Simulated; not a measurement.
Values are calculated unless marked as measured or tabulated.
Task: The mean radii <r> (bohr) of the occupied orbitals of an atom or ion are listed with their occupations. Level of theory: Dirac Kohn-Sham, LDA (Slater exchange, Perdew-Wang correlation), spin-unpolarised, spherical densities, finite nucleus; Fermi nuclear charge, rms radius of each element as measured or else 0.836 A^(1/3) + 0.57 fm (a radial shooting solver on a logarithmic mesh with Libxc functionals).

| orbital | occ. | <r> |
|---|---|---|
| 1s1/2 | 2 | 0.01506 |
| 2s1/2 | 2 | 0.06257 |
| 2p1/2 | 2 | 0.05104 |
| 2p3/2 | 4 | 0.06046 |
| 3s1/2 | 2 | 0.1627 |
| 3p1/2 | 2 | 0.1533 |
| 3p3/2 | 4 | 0.1704 |
| 3d3/2 | 4 | 0.1475 |
| 3d5/2 | 6 | 0.1527 |
| 4s1/2 | 2 | 0.3568 |
| 4p1/2 | 2 | 0.3564 |
| 4p3/2 | 4 | 0.3919 |
| 4d3/2 | 4 | 0.3926 |
| 4d5/2 | 6 | 0.4036 |
| 4f5/2 | 6 | 0.4044 |
| 4f7/2 | 8 | 0.4102 |
| 5s1/2 | 2 | 0.7691 |
| 5p1/2 | 2 | 0.8105 |
| 5p3/2 | 4 | 0.8952 |
| 5d3/2 | 4 | 1.055 |
| 5d5/2 | 6 | 1.089 |
| 6s1/2 | 2 | 1.810 |
| 6p1/2 | 1.33333 | 2.083 |
| 6p3/2 | 2.66667 | 2.339 |
| 7p1/2 | 0.333333 | 5.519 |
| 7p3/2 | 0.666667 | 6.019 |

Name the element and its charge. Open shells, if any, are shared by 2j + 1.

Result: Z = 86, radon, charge +1: Rn+ in [Hg] 6p4 7p1. The 1s radius gives Z: for a bare nucleus <r> = (2 gamma + 1)/(2Z) with gamma = sqrt(1 - (Z/c)^2), 0.01487 bohr for Z = 86, and screening makes it slightly larger (0.01506 here). The occupations add up to 85, and the charge is Z minus that.

The calculation behind this needed 0.25 s of wall time on one thread (processor not recorded).
